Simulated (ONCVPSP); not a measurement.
## PBE ONCV dataset for As, scalar-relativistic all-electron reference.

The input file (ONCVPSP 4.0.1):

```
# ATOM AND REFERENCE CONFIGURATION
# atsym  z   nc   nv     iexc    psfile
  As 33.00    5    3        4      upf
#
#   n    l    f
    1    0    2.00
    2    0    2.00
    2    1    6.00
    3    0    2.00
    3    1    6.00
    3    2   10.00
    4    0    2.00
    4    1    2.00
#
# PSEUDOPOTENTIAL AND OPTIMIZATION
# lmax
    2
#
#   l,   rc,      ep,       ncon, nbas, qcut
    0    1.70    0.00    4    8    3.70
    1    1.50    0.00    4    7    5.10
    2    0.65    0.00    4    9   22.40
#
# LOCAL POTENTIAL
# lloc, lpopt,  rc(5),   dvloc0
    4    5    0.45    0.00
#
# VANDERBILT-KLEINMAN-BYLANDER PROJECTORs
# l, nproj, debl
    0    2    2.20
    1    2    0.70
    2    2    1.10
#
# MODEL CORE CHARGE
# icmod, fcfact, rcfact
    3    4.25    1.40
#
# LOG DERIVATIVE ANALYSIS
# epsh1, epsh2, depsh
   -3.00    5.00    0.02
#
# OUTPUT GRID
# rlmax, drl
    6.00    0.01
#
# TEST CONFIGURATIONS
# ncnf
    4
# nvcnf
#   n    l    f
    3
    3    2   10.00
    4    0    2.00
    4    1    3.00
#
    3
    3    2   10.00
    4    0    2.00
    4    1    1.00
#
    3
    3    2   10.00
    4    0    2.00
    4    1    0.00
#
    3
    3    2   10.00
    4    0    0.00
    4    1    5.00
#
```

Command:

```bash
oncvpsp.x < As.dat > As.out
```

The program printed (shortened: citation, most of the input echo, consistency checks and plot data are left out):

```
ONCVPSP  (Optimized Norm-Conservinng Vanderbilt PSeudopotential)
scalar-relativistic version 4.0.1

#   n    l    f        energy (Ha)
    1    0    2.00    -4.3104793E+02
    2    0    2.00    -5.4997736E+01
    2    1    6.00    -4.8269036E+01
    3    0    2.00    -7.3527446E+00
    3    1    6.00    -5.2716713E+00
    3    2   10.00    -1.8521327E+00
    4    0    2.00    -8.5830378E-01
    4    1    2.00    -4.9022998E-01

Reference configufation results
  iterations    22
  all-electron total energy (Ha)   -2.26047028D+03

Begin loop to  construct optimized pseudo wave functions
and semi-local pseudopoentials for all angular momenta

   Wellstate for l =  0  n =  6
     eigenvalue =   1.3417
     asymptotic potential =   1.8417
     half-point radius =  3.9663

Calculating optimized projector #   1

 for l=   0

    Fraction of norm inside rc  0.441736
    Optimizing pswf for qcut=   3.69 a_B^-1,  ecut=   6.82 Ha
    Residual kinetic energy error=  6.15D-03 Ha

    Energy error per electron        Cutoff
         Ha          eV             Ha
         0.01000     0.27211        6.17
         0.00100     0.02721       27.49
         0.00010     0.00272       56.98
         0.00001     0.00027       66.03

Calculating optimized projector #   2

 for l=   0

    Fraction of norm inside rc  0.084760
    Optimizing pswf for qcut=   3.69 a_B^-1,  ecut=   6.82 Ha
    Residual kinetic energy error=  1.19D-02 Ha

    Energy error per electron        Cutoff
         Ha          eV             Ha
         0.01000     0.27211        7.05
         0.00100     0.02721       16.55
         0.00010     0.00272       37.80
         0.00001     0.00027       68.27

   Wellstate for l =  1  n =  5
     eigenvalue =   0.2098
     asymptotic potential =   0.7098
     half-point radius =  4.9239

Calculating optimized projector #   1

 for l=   1

    Fraction of norm inside rc  0.165269
    Optimizing pswf for qcut=   5.11 a_B^-1,  ecut=  13.04 Ha
    Residual kinetic energy error=  3.64D-04 Ha

    Energy error per electron        Cutoff
         Ha          eV             Ha
         0.01000     0.27211        2.73
         0.00100     0.02721        8.95
         0.00010     0.00272       55.12
         0.00001     0.00027       69.05

Calculating optimized projector #   2

 for l=   1

    Fraction of norm inside rc  0.084492
    Optimizing pswf for qcut=   5.11 a_B^-1,  ecut=  13.04 Ha
    Residual kinetic energy error=  2.45D-03 Ha

    Energy error per electron        Cutoff
         Ha          eV             Ha
         0.01000     0.27211        2.95
         0.00100     0.02721       21.90
         0.00010     0.00272       74.57
         0.00001     0.00027       89.89

WARNING wellstate: negative energy specified for n= 4 l=  2
WARNING scattering state with energy  0.25000000
WARNING will be used for the first projector

   Wellstate for l =  2  n =  4
     eigenvalue =   0.2500
     asymptotic potential =   0.7500
     half-point radius =  3.0617

Calculating optimized projector #   1

 for l=   2

    Fraction of norm inside rc  0.559173
    Optimizing pswf for qcut=  22.37 a_B^-1,  ecut= 250.20 Ha
    Residual kinetic energy error=  1.82D-05 Ha

    Energy error per electron        Cutoff
         Ha          eV             Ha
         0.01000     0.27211      175.30
         0.00100     0.02721      207.24
         0.00010     0.00272      231.68
         0.00001     0.00027      311.91

Calculating optimized projector #   2

 for l=   2

    Fraction of norm inside rc  0.034086
    Optimizing pswf for qcut=  22.37 a_B^-1,  ecut= 250.20 Ha
    Residual kinetic energy error=  2.00D-06 Ha

    Energy error per electron        Cutoff
         Ha          eV             Ha
         0.01000     0.27211      134.01
         0.00100     0.02721      176.46
         0.00010     0.00272      209.61
         0.00001     0.00027      234.49

Construct Vanderbilt / Kleinmman-Bylander projectors

B matrix Hermiticity error, ll=   0
   1   2   -1.3670E-04

  Orthonormal projector coefficients  2.0439E+01  1.4926E+00

B matrix Hermiticity error, ll=   1
   1   2    2.8000E-05

  Orthonormal projector coefficients  3.6130E+01  4.6661E+00

B matrix Hermiticity error, ll=   2
   1   2    3.0640E-04

  Orthonormal projector coefficients -1.8051E+01 -5.4352E+00

Model core correction analysis
  based on d2Exc/dn_idn_j

d2excae - all-electron derivatives

   -3.599275D-02   -6.241214D-03   -3.480885D-03
   -6.240757D-03   -3.513575D-02   -3.017199D-02
   -3.480624D-03   -3.017045D-02   -3.147497D-02

d2excps - pseudofunction derivatives with no core correction

   -5.812733D-02   -7.006461D-03   -3.449538D-03
   -7.005836D-03   -3.613216D-02   -3.084613D-02
   -3.449275D-03   -3.084510D-02   -3.186299D-02

rms 2nd derivative error    7.402443E-03

rmatch, rhocmatch    0.6938   23.5592

Teter function model core charge with specified parameters

d2excps - pseudofunction derivatives with core correction

   -4.166291D-02   -6.262246D-03   -3.188902D-03
   -6.261842D-03   -3.526307D-02   -3.037846D-02
   -3.188673D-03   -3.037703D-02   -3.160746D-02

rms 2nd derivative error    1.898571E-03

Pseudoatom total energy -112.052597

Diagnostic tests using Vanderbilt-Kleinman-Bylander pseudopotentials
  1 or more projectors used as specified by nproj input data

   l    rcore       rmatch      e in        delta e   norm test  slope test

   0   1.7018865   1.7535594  -0.8583038  -0.0000040   1.0000431   1.0000676
   0   1.7018865   1.7535594   1.3416962   0.0000002   1.0002681   1.0002681

   1   1.5009734   1.5465462  -0.4902300   0.0000044   1.0000382   1.0000288
   1   1.5009734   1.5465462   0.2097700   0.0000158   1.0001557   1.0001557

   2   0.6535122   0.6733542  -1.8521327  -0.0000409   1.0002757   1.0002403
   2   0.6535122   0.6733542   0.2500000  -0.0001471   1.0006008   1.0006008

 Testing for bound ghosts
   n   l    E NL Schr. Eq   E Basis Diag.   E Cutoff

       0                      -24.520071     90.10  WARNING - GHOST(-)
   1   0       -0.858308       -0.856334     90.10

       1                       -3.991195     97.52  WARNING - GHOST(-)
   2   1       -0.490226       -0.460845     97.52

   3   2       -1.852174       -1.813945   1036.51

 Testing for highly-localized positive-energy ghosts
       l    <radius>/rc     E Basis Diag.   E Cutoff

       1        0.781348       34.258018     97.52  WARNING - GHOST(+)

       1        0.692984       73.793974     97.52  WARNING - GHOST(+)

Test configuration 0

   n   l     f        eae           eps        diff
   1   0  2.0000 -431.04793338
   2   0  2.0000  -54.99773572
   2   1  6.0000  -48.26903610
   3   0  2.0000   -7.35274464
   3   1  6.0000   -5.27167127
   3   2 10.0000   -1.85213267   -1.85217359   -4.09D-05
   4   0  2.0000   -0.85830378   -0.85830779   -4.00D-06
   4   1  2.0000   -0.49022998   -0.49022558    4.40D-06

    Total energies and differences
      AE_ref= -2.26047028D+03  AE_tst= -2.26047028D+03  dif=  0.00D+00
      PS_ref= -1.12052597D+02  PS_tst= -1.12052597D+02  dif=  1.14D-13
      PSP excitation error= -1.14D-13

Test configuration 1

   n   l     f        eae           eps        diff
   1   0  2.0000 -430.68474654
   2   0  2.0000  -54.63741766
   2   1  6.0000  -47.90834793
   3   0  2.0000   -6.99360286
   3   1  6.0000   -4.91255763
   3   2 10.0000   -1.49369658   -1.49612150   -2.42D-03
   4   0  2.0000   -0.53265325   -0.53265144    1.81D-06
   4   1  3.0000   -0.19091332   -0.19088513    2.82D-05

    Total energies and differences
      AE_ref= -2.26047028D+03  AE_tst= -2.26080651D+03  dif= -3.36D-01
      PS_ref= -1.12052597D+02  PS_tst= -1.12388854D+02  dif= -3.36D-01
      PSP excitation error=  2.88D-05

Test configuration 2

   n   l     f        eae           eps        diff
   1   0  2.0000 -431.48242963
   2   0  2.0000  -55.42607330
   2   1  6.0000  -48.69813149
   3   0  2.0000   -7.77848885
   3   1  6.0000   -5.69728781
   3   2 10.0000   -2.27619489   -2.27201437    4.18D-03
   4   0  2.0000   -1.22918273   -1.22918561   -2.88D-06
   4   1  1.0000   -0.83306953   -0.83305803    1.15D-05

    Total energies and differences
      AE_ref= -2.26047028D+03  AE_tst= -2.25981179D+03  dif=  6.58D-01
      PS_ref= -1.12052597D+02  PS_tst= -1.11394010D+02  dif=  6.59D-01
      PSP excitation error= -9.92D-05

Test configuration 3

   n   l     f        eae           eps        diff
   1   0  2.0000 -431.97662462
   2   0  2.0000  -55.91023323
   2   1  6.0000  -49.18349980
   3   0  2.0000   -8.25834629
   3   1  6.0000   -6.17686237
   3   2 10.0000   -2.75313011   -2.74267396    1.05D-02
   4   0  2.0000   -1.63281311   -1.63245618    3.57D-04

    Total energies and differences
      AE_ref= -2.26047028D+03  AE_tst= -2.25879371D+03  dif=  1.68D+00
      PS_ref= -1.12052597D+02  PS_tst= -1.10375943D+02  dif=  1.68D+00
      PSP excitation error= -8.56D-05

Test configuration 4

   n   l     f        eae           eps        diff
   1   0  2.0000 -430.80800540
   2   0  2.0000  -54.75646416
   2   1  6.0000  -48.02717547
   3   0  2.0000   -7.11544372
   3   1  6.0000   -5.03385765
   3   2 10.0000   -1.61183053   -1.61825685   -6.43D-03
   4   1  5.0000   -0.23642924   -0.23639869    3.06D-05

    Total energies and differences
      AE_ref= -2.26047028D+03  AE_tst= -2.26010620D+03  dif=  3.64D-01
      PS_ref= -1.12052597D+02  PS_tst= -1.11687927D+02  dif=  3.65D-01
      PSP excitation error= -5.89D-04
```

Note: ghosts flagged at negative energy: s at -667.2 eV, p at -108.6 eV; GHOST(+) flags only above 600 eV. A true bound ghost makes a file unfit for plane-wave use.

The run took about 4.1 s on one core of a shared server CPU.
